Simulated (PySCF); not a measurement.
## Spinor energies of Hs⁶³⁺ (hassium, charge +63)

Start: [Kr] 4d9; 4d3/2 filled at m_j = -3/2, -1/2, +1/2, +3/2; 4d5/2 filled at m_j = -3/2, -1/2, +1/2, +3/2, +5/2. Calculated with PySCF 2.14 in an even-tempered Gaussian basis (15 s from 12 bohr⁻², ratio 2.8; 14 p from 15 bohr⁻², ratio 2.8; 9 d from 15 bohr⁻², ratio 2.8; 3 f from 63 bohr⁻², ratio 3): generalised Hartree-Fock with the X2C-1e Hamiltonian and a Gaussian nucleus; one run each with spin-orbit coupling (SO) switched off, then screened by Boettger's factors.

| spinor shell | electrons | ε, spin-free (eV) | ε, screened SO (eV) | weight of nominal j (screened SO) | rms radius, screened SO (bohr) |
| --- | --- | --- | --- | --- | --- |
| 1s1/2 | 2 | -177956.8 | -177719.2 | 1.000 | 0.0116 |
| 2s1/2 | 2 | -38660.3 | -38583.4 | 1.000 | 0.0476 |
| 2p1/2 | 2 | -30780.8 | -37537.5 | 1.000 | 0.0390 |
| 2p3/2 | 4 | -30780.8 | -28733.0 | 1.000 | 0.0509 |
| 3s1/2 | 2 | -12932.0 | -12906.3 | 1.000 | 0.122 |
| 3p1/2 | 2 | -10777.0 | -12427.4 | 1.000 | 0.114 |
| 3p3/2 | 4 | -10777.0 | -10250.4 | 1.000 | 0.137 |
| 3d3/2 | 4 | -9322.7 | -9552.1 | 1.000 | 0.117 |
| 3d5/2 | 6 | -9322.7 | -9156.3 | 1.000 | 0.123 |
| 4s1/2 | 2 | -5821.8 | -5812.8 | 1.000 | 0.253 |
| 4p1/2 | 2 | -5050.6 | -5602.3 | 1.000 | 0.248 |
| 4p3/2 | 4 | -5050.6 | -4871.1 | 1.000 | 0.288 |
| 4d3/2 | 4 | -4484.8 | -4561.6 | 1.000 | 0.270 |
| 4d5/2 | 5 | -4484.8 | -4428.4 | 1.000 | 0.279 |

```json
{"quantity": "E (hartree)", "spin-free": "-39335.15242", "screened SO": "-39613.20480"}
{"quantity": "M_J", "spin-free": "5/2", "screened SO": "5/2"}
{"quantity": "⟨J²⟩", "spin-free": "8.750", "screened SO": "8.750"}
{"quantity": "⟨L²⟩", "spin-free": "6.000", "screened SO": "6.522"}
{"quantity": "⟨S²⟩", "spin-free": "0.750", "screened SO": "1.273"}
```

Each row is a mean over spinors that exchange with the open shell spreads, by up to 22.757 eV (4p3/2).

Breit and QED terms are absent; they matter most for the inner s and p1/2 levels.

Densities and radii are taken from the X2C orbitals without a picture-change correction, which distorts them close to the nucleus.

Without spin-orbit coupling the j labels of p, d and f shells carry no meaning; the spin-free column gives the mean over the occupied spinors of each nl shell.

Two timed runs behind this took 7.4 s of wall time each, on one thread of Intel Xeon Platinum 8375C. The hosts were shared with other jobs, which can slow a run. Work shared with other runs, such as the integrals, isn't counted.
